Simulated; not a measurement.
Reactions of AlH7OSiSn, SMILES `[OH][Al]([SiH3])[SnH3]`.

Gas-phase electronic energies from the program, PBE0-D4/def2-TZVP geometries. CBS: MP2 limit from def2 TZ/QZ plus the TZ coupled-cluster correction, frozen cores. This one scheme is used for every species. def2 core potentials past Kr. For Sn outer-core shells are correlated without core-valence functions, which leaves a few kJ/mol of doubt a bond. Each species was taken in one conformer, which may not be the lowest.

Order these by ΔE at CCSD(T)/CBS, lowest first. (Estimate.)
A. `[OH][Al]([SiH3])[SnH3]` + `CC(=N)S` → `N=[C](S)[SnH3]` + `[CH3][Al]([OH])[SiH3]`
B. `[OH][Al]([SiH3])[SnH3]` + `OC1C[SiH2]1` → `[OH][Al]([OH])[SiH3]` + `[SnH3][CH]1C[SiH2]1`
C. `[OH][Al]([SiH3])[SnH3]` + `[F][Al]([SiH3])[Cl]` → `[SiH3][Al]([Cl])[SnH3]` + `[OH][Al]([F])[SiH3]`
D. `[OH][Al]([SiH3])[SnH3]` + `COC` → `[CH3][SnH3]` + `C[O][Al]([OH])[SiH3]`
E. `[OH][Al]([SiH3])[SnH3]` + `CO[SiH2]CF` → `C[O][Al]([OH])[SiH3]` + `FC[SiH2][SnH3]`
F. `[OH][Al]([SiH3])[SnH3]` + NH₃ → `[NH2][SnH3]` + `[OH][AlH][SiH3]`
G. `[OH][Al]([SiH3])[SnH3]` + `CCF` → `[OH][Al]([F])[SiH3]` + `C[CH2][SnH3]`
H. `[OH][Al]([SiH3])[SnH3]` + `CCCCl` → `[SiH3][AlH][SnH3]` + `OCCCCl`

G (-202.6 kJ/mol), B (-192.3 kJ/mol), D (-159.2 kJ/mol), E (-27.3 kJ/mol), C (-6.3 kJ/mol), A (+46.6 kJ/mol), F (+61.7 kJ/mol), H (+232.2 kJ/mol).

Largest T1 diagnostic: 0.015, for `N=[C](S)[SnH3]`.

Wall-clock times of runs on species here (4 to 12 atoms): PBE0-D4/def2-TZVP relaxation (23 runs), 2.4 s to 1.8 min each; PBE0-D4/def2-TZVP vibrational analysis (17 runs), 7.5 s to 3.3 min each. They ran on 2 to 4 threads of various AMD EPYC, Arm Neoverse and Intel Xeon processors (where recorded). Some hosts were shared, so the times are rough. The program was a development build.
